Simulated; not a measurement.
`[GeH3][GeH3]` + `O=C1C[SiH]1[SiH2]O` → `[OH][GeH2][GeH3]` + `O=C1C[SiH]1[SiH3]`  (redistribution)

Calculated with an electronic-structure code (gas phase, PBE0-D4/def2-TZVP geometries, no zero-point term in ΔE). CCSD(T)/CBS adds triple-zeta CCSD(T) − MP2 to the extrapolated MP2 energy (def2 sets, frozen cores). Functionals use def2-TZVPP. B3LYP here is the variant with VWN-RPA as its local correlation; programs differ in this. For Ge outer-core shells are correlated without core-valence functions, which leaves a few kJ/mol of doubt a bond. Scalar relativity is left out up to krypton. Each species was taken in one conformer, which may not be the lowest.

Is it downhill or uphill in electronic energy at CCSD(T)/CBS, and by how much? (Estimate.)

Computed: Uphill: ΔE = +15.3 kcal/mol.

What do these levels give: r2SCAN-D4, PBE0-D4, B3LYP-D4, ωB97X-V, ωB97M-V, PBE, r2SCAN, B3LYP, MP2/def2-TZVPP, MP2/def2-QZVPP, SCS-MP2/def2-QZVPP, HF/CBS(def2)? (An estimate is asked.)

The program gave: r2SCAN-D4 14.9, PBE0-D4 14.7, B3LYP-D4 14.9, ωB97X-V 14.6, ωB97M-V 15.3, PBE 13.7, r2SCAN 14.8, B3LYP 14.8, MP2/def2-TZVPP 14.9, MP2/def2-QZVPP 15.3, SCS-MP2/def2-QZVPP 14.8, HF/CBS(def2) 15.8 kcal/mol.

Largest T1 diagnostic among the species: 0.017.

From PBE to PBE0 (25 % exact exchange), in def2-TZVPP and without D4, ΔE moves by +1.0 kcal/mol. In def2-TZVPP, CCSD(T) changes the Hartree–Fock value by −1.2 kcal/mol (the triples alone add −0.4 kcal/mol) and MP2 changes it by −0.9 kcal/mol.

Wall times of runs on species here (8 to 12 atoms): PBE0-D4/def2-TZVPP single point (4 runs), 2.3 to 3.8 s each on 2 to 4 threads; CCSD(T)/def2-TZVPP single point (4 runs), 1.9 s to 4.5 min each on 2 to 4 threads, plus one NVIDIA H100 GPU for one of the runs. The processor was Arm Neoverse V2 (where recorded). Some hosts and some GPUs were shared, so the times are rough. The program was a development build.
